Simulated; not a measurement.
Two structures of CH$_{8}$AlNO, singlet, reached by relaxing down either side of one saddle point (PBE0-D4/def2-TZVP). Energies are electronic, without zero-point energy. Computed with an electronic-structure code (basis: def2-TZVPP and def2-QZVPP); correlated methods freeze the cores. Extrapolation: Hartree–Fock as exp(−7.88 √X), correlation as X^−2.97. First:

Al1  (0.277, -0.045, -0.475)
O2  (1.781, 0.753, -0.569)
C3  (-0.095, -1.472, 0.796)
N4  (-0.911, 0.466, -1.676)
H5  (0.105, 2.009, 1.356)
H6  (-0.589, 1.805, 1.549)
H7  (2.526, 0.528, -0.016)
H8  (0.264, -1.224, 1.799)
H9  (0.398, -2.404, 0.502)
H10  (-1.166, -1.682, 0.869)
H11  (-1.839, 0.089, -1.765)
H12  (-0.751, 1.177, -2.371)
(Å)

Second:

```json
{"atom": "Al1", "x (Å)": "-0.4334", "y (Å)": "0.4337", "z (Å)": "0.0736"}
{"atom": "O2", "x (Å)": "1.5608", "y (Å)": "0.9637", "z (Å)": "0.0084"}
{"atom": "C3", "x (Å)": "-0.1632", "y (Å)": "-1.3582", "z (Å)": "0.8465"}
{"atom": "N4", "x (Å)": "-1.0772", "y (Å)": "0.4938", "z (Å)": "-1.5907"}
{"atom": "H5", "x (Å)": "1.6872", "y (Å)": "1.6973", "z (Å)": "0.6210"}
{"atom": "H6", "x (Å)": "-0.7766", "y (Å)": "1.7074", "z (Å)": "0.9918"}
{"atom": "H7", "x (Å)": "2.1451", "y (Å)": "0.2494", "z (Å)": "0.2852"}
{"atom": "H8", "x (Å)": "0.3808", "y (Å)": "-1.3400", "z (Å)": "1.7976"}
{"atom": "H9", "x (Å)": "0.3817", "y (Å)": "-2.0283", "z (Å)": "0.1704"}
{"atom": "H10", "x (Å)": "-1.1225", "y (Å)": "-1.8446", "z (Å)": "1.0505"}
{"atom": "H11", "x (Å)": "-1.1407", "y (Å)": "-0.2920", "z (Å)": "-2.2164"}
{"atom": "H12", "x (Å)": "-1.4422", "y (Å)": "1.3180", "z (Å)": "-2.0382"}
```

(1) Which bonds change from the first to the second?

(2) Give the saddle point's structure and its height above each. (An estimate is asked for; the value comes from the calculation.)

The T1 diagnostic stays at or below 0.012.

Answers

(1) CH₆AlNO ([CH3][Al]([NH2])[OH]) + H₂ → CH₆AlN ([CH3][AlH][NH2]) + H₂O (still joined by a long Al–O bond); bonds formed: Al1–H6, O2–H5; bonds broken: H5–H6; bonds weakened to dative contacts: Al1–O2.

(2) Computed: 28.82 kcal/mol above the first and 14.46 kcal/mol above the second (CCSD(T) at an estimated basis limit (MP2 extrapolated from triple and quadruple zeta, plus CCSD(T) − MP2 in triple zeta)).
Al1  (-0.119, 0.249, -0.096)
O2  (1.566, 1.086, -0.109)
C3  (-0.168, -1.454, 0.849)
N4  (-1.005, 0.491, -1.611)
H5  (0.827, 1.600, 0.675)
H6  (-0.210, 1.631, 1.025)
H7  (2.331, 0.658, 0.284)
H8  (0.291, -1.390, 1.840)
H9  (0.362, -2.234, 0.292)
H10  (-1.194, -1.808, 0.993)
H11  (-1.700, -0.147, -1.962)
H12  (-0.981, 1.320, -2.181)
(Å)

Labels in which every atom is bracketed show which atoms are joined, not bond orders.

For scale, one of the runs: CCSD(T)/def2-TZVPP, 247 basis functions, launched by `dft run in.yaml --threads 4 --pin off --events-out ev --progress --plain --max-ram 9574MiB`. Hardware: 4 CPU threads of an Arm Neoverse V2, shared host. Wall time 100 s; peak host memory 5.1 GiB.
